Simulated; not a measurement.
The numbers below are computed, except where a source is named.
Initial-state core-level shifts of neutral seaborgium when its valence configuration changes from [Rn] 5f14 6d4 7s2. Level of theory: scalar-relativistic Kohn-Sham, r2SCAN, spin-polarised, spherical densities, finite nucleus; open shells are filled with parallel spins first (spin-orbit coupling, left out, can overturn this in heavy ions); meta-GGA in the generalised Kohn-Sham scheme; Fermi nuclear charge, rms radius 5.97 fm (estimated from 0.836 A^(1/3) + 0.57 fm) (a radial shooting solver on a logarithmic mesh with Libxc functionals). Shifts are changes of the shell-averaged eigenvalues in eV (positive: less bound); the change of the density at the nucleus, which sets a Mossbauer isomer shift, is in e/bohr^3, on a base of 2.34e+07.

5f13 6d5 7s2: 2s -7.111; 3s -7.648; 4p -7.496; 5s -7.183; density at nucleus +459
5f12 6d5 7s2 7p1: 2s -18.434; 3s -19.540; 4p -19.189; 5s -18.474; density at nucleus +1162
5f14 6d4 7p2: 2s -3.607; 3s -3.611; 4p -3.617; 5s -3.630; density at nucleus -1395
5f14 6d3 7p3: 2s -6.949; 3s -6.938; 4p -6.937; 5s -6.948; density at nucleus -1367
5f14 6d5 7s1: 2s +1.655; 3s +1.647; 4p +1.643; 5s +1.639; density at nucleus -641
5f14 6d4 7s1 7p1: 2s -1.727; 3s -1.728; 4p -1.731; 5s -1.738; density at nucleus -577
5f12 6d4 7s2 7p2: 2s -22.356; 3s -23.440; 4p -23.071; 5s -22.337; density at nucleus +1397
5f13 6d4 7s2 7p1: 2s -10.950; 3s -11.472; 4p -11.312; 5s -10.993; density at nucleus +678
5f14 6d4.5 7s1.5: 2s +0.799; 3s +0.794; 4p +0.792; 5s +0.791; density at nucleus -340

Timing: 10 timed runs behind this took 0.34 to 0.38 s of wall time each (median 0.36 s), on one thread (processor not recorded).
